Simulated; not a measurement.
The numbers below are computed, except where a source is named.
All-electron atom: the thorium ion Th2+ in [Rn] 6d1 7s1 (not the ground configuration).

Code: a radial shooting solver on a logarithmic mesh with Libxc functionals. Model: scalar-relativistic Kohn-Sham, SCAN, spin-polarised, spherical densities, finite nucleus; open shells are filled with parallel spins first (spin-orbit coupling, left out, can overturn this in heavy ions); meta-GGA in the generalised Kohn-Sham scheme; Fermi nuclear charge, rms radius 5.7848 fm.

Energy parts (eV):
| part | energy |
|---|---|
| total | -719382.74 |
| kinetic | 837673.26 |
| electron-nucleus | -1812058.82 |
| Hartree | 267371.02 |
| exchange-correlation | -12368.20 |

Orbitals (lengths in bohr, moments of r in powers of bohr):
\begin{tabular}{lrrr}
orbital & occ. & eigenvalue (eV) & <r^4> \\ \hline
1s up & 1 & -110046.4 & 2.203e-07 \\
1s down & 1 & -110046.4 & 2.203e-07 \\
2s up & 1 & -20454.71 & 0.00003045 \\
2s down & 1 & -20454.69 & 0.00003045 \\
2p up & 3 & -17126.24 & 0.00002716 \\
2p down & 3 & -17126.21 & 0.00002716 \\
3s up & 1 & -5153.498 & 0.001075 \\
3s down & 1 & -5153.488 & 0.001075 \\
3p up & 3 & -4219.884 & 0.001264 \\
3p down & 3 & -4219.871 & 0.001264 \\
3d up & 5 & -3377.820 & 0.0009775 \\
3d down & 5 & -3377.800 & 0.0009775 \\
4s up & 1 & -1314.823 & 0.02200 \\
4s down & 1 & -1314.801 & 0.02200 \\
4p up & 3 & -1008.309 & 0.03024 \\
4p down & 3 & -1008.289 & 0.03025 \\
4d up & 5 & -688.3225 & 0.03858 \\
4d down & 5 & -688.2926 & 0.03858 \\
4f up & 7 & -347.0236 & 0.04694 \\
4f down & 7 & -346.9828 & 0.04693 \\
5s up & 1 & -301.5901 & 0.4170 \\
5s down & 1 & -301.5701 & 0.4171 \\
5p up & 3 & -208.4442 & 0.6829 \\
5p down & 3 & -208.3973 & 0.6833 \\
5d up & 5 & -106.9330 & 1.450 \\
5d down & 5 & -106.7567 & 1.461 \\
6s up & 1 & -60.6018 & 9.795 \\
6s down & 1 & -61.1547 & 9.895 \\
6p up & 3 & -37.7420 & 22.87 \\
6p down & 3 & -37.9229 & 20.58 \\
6d up & 1 & -16.4965 & 107.9 \\
7s up & 1 & -16.7384 & 237.9 \\
\end{tabular}

The highest occupied level is 6d up at -16.496 eV. The electron density at the nucleus is 5.726e+06 e/bohr^3 (large components only).

Empty levels of this run are not shown, since the potential may be unsettled where no density lies.

Time and hardware: the calculation behind this took 0.44 s (wall time) on one thread (processor not recorded).
